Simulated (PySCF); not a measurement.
## ThS from Hartree–Fock to correlated methods

State: singlet, about 0.2 electrons in the 5f shell (Mulliken). Set-up: basis Th ANO-RCC-VDZP, S ANO-RCC-VDZP; spin-free X2C with a Gaussian nucleus; PySCF 2.14. De refers to Th (6d2 7s2) + S in their high-spin ground configurations, without counterpoise correction. A positive dipole means Th(−)S(+).

```json
{"Level": "RHF", "Re (Å)": "2.384", "ωe (cm⁻¹)": "499", "De (eV)": "n/a", "μ (D)": "-5.50"}
{"Level": "RHF-MP2", "Re (Å)": "2.365", "ωe (cm⁻¹)": "489", "De (eV)": "n/a", "μ (D)": "n/a"}
{"Level": "RHF-SCS-MP2", "Re (Å)": "2.372", "ωe (cm⁻¹)": "486", "De (eV)": "n/a", "μ (D)": "n/a"}
{"Level": "RHF-CCSD", "Re (Å)": "2.376", "ωe (cm⁻¹)": "487", "De (eV)": "5.77", "μ (D)": "n/a"}
{"Level": "RHF-CCSD(T)", "Re (Å)": "2.388", "ωe (cm⁻¹)": "470", "De (eV)": "6.07", "μ (D)": "n/a"}
{"Level": "PBE", "Re (Å)": "2.378", "ωe (cm⁻¹)": "471", "De (eV)": "6.60", "μ (D)": "-4.25"}
{"Level": "PBEsol", "Re (Å)": "2.365", "ωe (cm⁻¹)": "480", "De (eV)": "7.00", "μ (D)": "-4.15"}
{"Level": "r²SCAN", "Re (Å)": "2.374", "ωe (cm⁻¹)": "481", "De (eV)": "6.14", "μ (D)": "-4.46"}
{"Level": "M06-L", "Re (Å)": "2.370", "ωe (cm⁻¹)": "480", "De (eV)": "6.44", "μ (D)": "-4.19"}
{"Level": "PBE0", "Re (Å)": "2.361", "ωe (cm⁻¹)": "492", "De (eV)": "6.33", "μ (D)": "-4.58"}
```

The bond length runs from 2.361 Å (PBE0) to 2.388 Å (RHF-CCSD(T)). De spans 5.77 eV (RHF-CCSD, coupled cluster) to 7.00 eV (PBEsol, GGA).

Correlated steps freeze 39 core orbitals. Correlated levels converge slowly with the basis: in double zeta they bind strong bonds too weakly, by up to about 1 eV, and carry superposition errors of some tenths. These are scalar-relativistic numbers at best; spin–orbit coupling would shift them, the dissociation energy most. Where the molecule has an RHF reference, its open-shell atoms are computed with UHF. The CCSD T1 diagnostic is raised, a sign that a single reference may not be enough here.

The whole job (state search and all levels along the bond) took about 13 min on 2 threads of Intel Xeon 6975P-C (shared host), peak memory 2.9 GiB.
